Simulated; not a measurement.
Harmonic frequencies (cm⁻¹) at PBE0-D4/def2-TZVP from the program: 40, 88, 139, 156, 184, 201, 256, 397, 448, 594, 645, 671, 698, 743, 762, 821, 851, 884, 901, 914, 934, 1275, 1276, 1442, 1448, 1452, 1453, 2183, 2191, 2196, 3048, 3054, 3132, 3141, 3141, 3142.

Each molecule was computed in one conformer, which needn't be the lowest.

(1) Which molecule is it?
A. `C[SiH2][SiH](C)F`
B. `C[N]([GeH3])[SiH2]F`
C. `C[SiH2][SiH](Cl)Cl`
D. `CC[SiH](F)[SiH3]`

## Answers

(1) A.

Wall-clock times of runs on species here: PBE0-D4/def2-TZVP vibrational analysis (4 runs), 1.8 to 4.4 min each. They ran on 2 to 4 threads of AMD EPYC 9R45 or Intel Xeon Platinum 8175M (where recorded), plus one NVIDIA H100 GPU for one of the runs. Some shared hosts and GPUs; development build.
